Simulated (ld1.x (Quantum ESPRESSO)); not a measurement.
## Cutoff test, Pa (Z = 91), TM

Pa, norm-conserving Troullier–Martins (Kleinman–Bylander form), made with ld1.x (Quantum ESPRESSO) 7.5 (revPBE, scalar-relativistic). Core [Xe] 4f14 5d10, reference 5f2 6s2 6p6 6d1 7s1 7p0 (charge +1). Waves: 6s (bound): rc 1.80 bohr; 6p (bound): rc 2.90 bohr; 5f (bound): rc 1.40 bohr; 6d (bound): rc 3.35 bohr. Local part: the d channel. Core correction: Bessel-smoothed model core inside 0.85 bohr.

Occupied shells without a wave of their own: 7s. They enter only through the test configuration that unscreens the potential, and ld1.x also counts them in the model core charge.

The pseudo-atom Hamiltonian at the reference potential is diagonalised in spherical Bessel functions j_l(qr) that vanish at 20 bohr, with q² up to the cutoff. All-electron valence levels (Ry): 6s -3.7913, 7s -0.6627, 6p -2.0817, 7p -0.3843, 5f -0.6036, 6d -0.5690.

Question: How do the lowest levels (Ry) of each channel move with the cutoff, and are there ghosts?

Answer:

| cutoff (Ry) | s #1 | s #2 | s #3 | p #1 | p #2 | p #3 | f #1 | f #2 | d #1 | Σ f·Δε (mRy) |
| --- | --- | --- | --- | --- | --- | --- | --- | --- | --- | --- |
| 8 | -3.5250 | -0.7707 | -0.2526 | -2.0771 | -0.3905 | -0.1336 | -0.0967 | -0.0001 | -0.5657 | 1584.7 |
| 15 | -3.7238 | -0.7776 | -0.2628 | -2.0811 | -0.3929 | -0.1346 | -0.0979 | -0.0024 | -0.5690 | 1150.5 |
| 25 | -3.7624 | -0.7777 | -0.2638 | -2.0817 | -0.3929 | -0.1346 | -0.1003 | -0.0070 | -0.5690 | 1064.7 |
| 40 | -3.7863 | -0.7779 | -0.2645 | -2.0817 | -0.3929 | -0.1346 | -0.1332 | -0.0501 | -0.5690 | 950.8 |
| 55 | -3.7900 | -0.7780 | -0.2646 | -2.0817 | -0.3929 | -0.1346 | -0.3775 | -0.0836 | -0.5690 | 454.9 |
| 80 | -3.7911 | -0.7780 | -0.2647 | -2.0817 | -0.3929 | -0.1346 | -0.5774 | -0.0872 | -0.5690 | 52.8 |
| 110 | -3.7913 | -0.7780 | -0.2647 | -2.0817 | -0.3929 | -0.1346 | -0.6028 | -0.0874 | -0.5690 | 1.5 |
| 160 | -3.7914 | -0.7780 | -0.2647 | -2.0817 | -0.3929 | -0.1346 | -0.6035 | -0.0874 | -0.5690 | 0.1 |
| 400 | -3.7914 | -0.7780 | -0.2647 | -2.0817 | -0.3929 | -0.1346 | -0.6035 | -0.0874 | -0.5690 | 0.0 |

Result: no extra level below or beside the all-electron valence levels (s, p, f, d tested); 10 mRy is reached at 100 Ry and 1 mRy at 120 Ry.

The potential misses its own reference levels by up to 1.6 eV, so it is not fit for use. ld1.x takes every shell without a wave as core, so the model core holds the 7s electrons as well and exchange and correlation see them twice. This cancels in the reference configuration, but the file is broken for other ones, and its errors say nothing about a proper core correction. 3 of 7 tests not solved or not reliable.

Cost: the run behind this took 6.1 s (wall time) on one thread (processor not recorded).
